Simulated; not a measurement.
The numbers below are computed, except where a source is named.
Cm3+, 93 electrons, occupied as [Rn] 5f6.25 7s0.75 (fractional occupations, a model configuration). Code: a radial shooting solver on a logarithmic mesh with Libxc functionals. Model: scalar-relativistic Kohn-Sham, PBE, spin-unpolarised, spherical densities, point nucleus.

Unscreened Slater integrals over Kohn-Sham orbitals (cm^-1).

F0(7s,7s): 65217
F0(7s,5f): 81510
G3(7s,5f): 5491.8
F0(7s,6p): 78079
G1(7s,6p): 8968.2
F0(7s,6s): 80299
G0(7s,6s): 3936.4
F0(5f,5f): 171330
F2(5f,5f): 85449
F4(5f,5f): 55830
F6(5f,5f): 40992
F0(5f,6p): 137030
F2(5f,6p): 61198
G2(5f,6p): 39931
G4(5f,6p): 29680
F0(5f,6s): 156860
G3(5f,6s): 49548
F0(6p,6p): 121610
F2(6p,6p): 66808
F0(6p,6s): 132470
G1(6p,6s): 82315
F0(6s,6s): 148580

Derived for the open shells (J is the average intra-shell exchange parameter used in DFT+U). 5f: F4/F2 = 0.653, F6/F2 = 0.480, J = (286 F2 + 195 F4 + 250 F6)/6435 = 7082 cm^-1.

Timing: the calculation behind this took 0.2 s (wall time) on one thread (processor not recorded).
